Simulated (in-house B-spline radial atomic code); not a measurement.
# Response and correlation of Am63+

Closed shell [Ar] 3d10 4s2 (4p1/2)2. Computed with an all-electron radial atomic-structure program (B-spline basis): Dirac-Hartree-Fock, relativistic RPA (time-dependent Dirac-Hartree-Fock) for the response and second-order many-body perturbation theory for correlation, no-pair Dirac-Coulomb Hamiltonian, finite nucleus.

The shells are closed in jj coupling only; the real ground state mixes other jj configurations.

```json
{"multipole (bohr³, bohr⁵, bohr⁷)": "dipole", "uncoupled": "0.0064024", "coupled RPA": "?"}
{"multipole (bohr³, bohr⁵, bohr⁷)": "quadrupole", "uncoupled": "0.00045988", "coupled RPA": "0.00049813"}
{"multipole (bohr³, bohr⁵, bohr⁷)": "octupole", "uncoupled": "2.7739e-05", "coupled RPA": "2.9325e-05"}
```

**Question.** What is the coupled dipole polarisability?

**Answer.** 0.0062518 atomic units, -2 % against the uncoupled value.

**Question.** Which subshells carry the dipole polarisability?

**Answer.** 4s1/2 50.7 %, 4p1/2 42.3 %, 3d5/2 3.6 %.

**Question.** What does the dipole shielding factor come to?

**Answer.** The dipole shielding factor is 0.337, against the exact N/Z = 32/95 = 0.337 of the non-relativistic theorem.

Dipole polarisability at imaginary frequency:

```tsv
u (Eh)	α(iu) (bohr³)
0	0.006252
10.2	0.005271
25.6	0.00306
51.2	0.001509
76.8	0.0009836
102	0.000732
154	0.0004647
205	0.0003259
256	0.0002407
358	0.0001457
512	8.125e-05
768	4.019e-05
1020	2.41e-05
1540	1.124e-05
2560	4.272e-06
5120	1.109e-06
```

**Question.** What dispersion coefficients follow for two such ions (the dispersion part alone)?

**Answer.** C6 = (3/π)∫α(iu)²du = 0.0007957 hartree·bohr⁶ and C8 = 0.0003201 hartree·bohr⁸.

Second-order correlation energy by the highest angular momentum of the excited pair (hartree): s -0.03757, p -0.2817, d -0.5952, f -0.7247, g -0.2219, h -0.09284, i -0.0416, k -0.02092.

**Question.** What is the second-order correlation energy at the partial-wave limit?

**Answer.** The listed waves sum to -2.0165 hartree; extrapolating the increments as (l + 1/2)⁻⁴ gives -2.0592 hartree, -1.75 eV per electron.

The run behind this took 4 s of wall time on one thread (processor not recorded).
